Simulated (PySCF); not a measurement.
A side-by-side comparison of computed properties.

First species: p-chlorotoluene, C7H7Cl.
SMILES: `Cc1ccc(Cl)cc1`

Second species: C3H4O2.
SMILES: `C=COC=O`

Levels: B97-2/pcSseg-2 for dipole moment, HOMO energy, LUMO energy and HOMO–LUMO gap; PBE0-D3(BJ)/def2-TZVP for rotational constant A and rotational constant C. Geometries: PBE0-D3(BJ)/def2-TZVP. All species are isolated and taken at one optimised geometry, non-relativistic unless stated; the electronic structure was computed with PySCF and density fitting.

The conformers computed, where there is a choice (atom-mapped SMILES and torsion angles):
- `[CH2:1]=[CH:2][O:3][CH:4]=[O:5]`: C1–C2–O3–C4 180°, C2–O3–C4–O5 0°

Values for the first species:

* Dipole moment: 2.21 D
* HOMO energy: -6.65 eV
* LUMO energy: -0.59 eV
* HOMO–LUMO gap: 6.06 eV
* Rotational constant A: 5.588 GHz
* Rotational constant C: 0.835 GHz

Question: Estimate the same properties for the second species, and the change in each.

Answer: 
```
             property      first      second  second less first
        dipole moment     2.21 D      1.65 D            -0.56 D
          HOMO energy   -6.65 eV    -7.39 eV           -0.74 eV
          LUMO energy   -0.59 eV    -0.84 eV           -0.25 eV
        HOMO–LUMO gap    6.06 eV     6.55 eV           +0.49 eV
rotational constant A  5.588 GHz  20.926 GHz        +15.338 GHz
rotational constant C  0.835 GHz   2.775 GHz         +1.940 GHz
```

On the first: The dipole equals about 7.4 × 10⁻³⁰ C·m (1 D = 3.33564 × 10⁻³⁰ C·m). Isolated species at its PBE0-D3(BJ)/def2-TZVP geometry, gas phase.

On the second: A dipole of 1.65 D is allowed in Cs, and pure rotational transitions are dipole-allowed. In atomic units the dipole is 0.65 e·bohr (1 au = 2.5417 D). Isolated species at its PBE0-D3(BJ)/def2-TZVP geometry (one conformer only).

Wall time of the runs with 9 to 15 atoms in the input: B97-2/pcSseg-2 NMR shielding (2 runs), 15 to 35 s each; PBE0-D3(BJ)/def2-TZVP geometry optimisation (2 runs), 99 s to 2 min each. They ran on 1 to 2 threads of Arm Neoverse V1 or Intel Xeon 6975P-C. This isn't a like-for-like benchmark. The hosts were shared with other jobs, which can slow a run.
